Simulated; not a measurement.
Results of a calculation; reference values are marked as such.
Species: Br V. Configuration: [Ar] 3d10 4s2 5p1 (not the ground configuration).

Code: a radial shooting solver on a logarithmic mesh with Libxc functionals. Model: Dirac Kohn-Sham, PBE, spin-unpolarised, spherical densities, finite nucleus; open shells fill j = l - 1/2 first; Fermi nuclear charge, rms radius 4.1629 fm.

Energy parts (eV):
total: -70782.889
kinetic: 72588.373
electron-nucleus: -169087.219
Hartree: 28175.239
exchange-correlation: -2459.282

Orbitals (lengths in bohr, moments of r in powers of bohr; <r^-3> diverges for s and p1/2; r(90%) holds 90 % of the orbital's charge):
orbital  occ.  eigenvalue (eV)     <r^2>   <1/r>  r(90%)  <r^-3>
1s1/2       2        -13376.97  0.002461   35.66  0.0764       -
2s1/2       2        -1794.718   0.04229   7.957   0.293       -
2p1/2       2        -1622.537   0.03250   7.924   0.266       -
2p3/2       4        -1575.009   0.03395   7.664   0.272    1299
3s1/2       2        -299.5378    0.3486   2.609   0.819       -
3p1/2       2        -239.5911    0.3615   2.492   0.848       -
3p3/2       4        -232.7288    0.3749   2.431   0.864   189.3
3d3/2       4        -128.6551    0.4162   2.177   0.954   24.13
3d5/2       6        -127.5550    0.4216   2.161   0.960   23.34
4s1/2       2         -72.5366     2.453  0.9090    2.14       -
5p1/2       1         -25.8519     13.51  0.3842    4.89       -
5p3/2       0         -25.6045     13.74  0.3806    4.93   6.920

The highest occupied level is 5p1/2 at -25.852 eV. The electron density at the nucleus is 4.44e+04 e/bohr^3.

Time and hardware: the calculation behind this took 0.11 s (wall time) on one thread (processor not recorded).
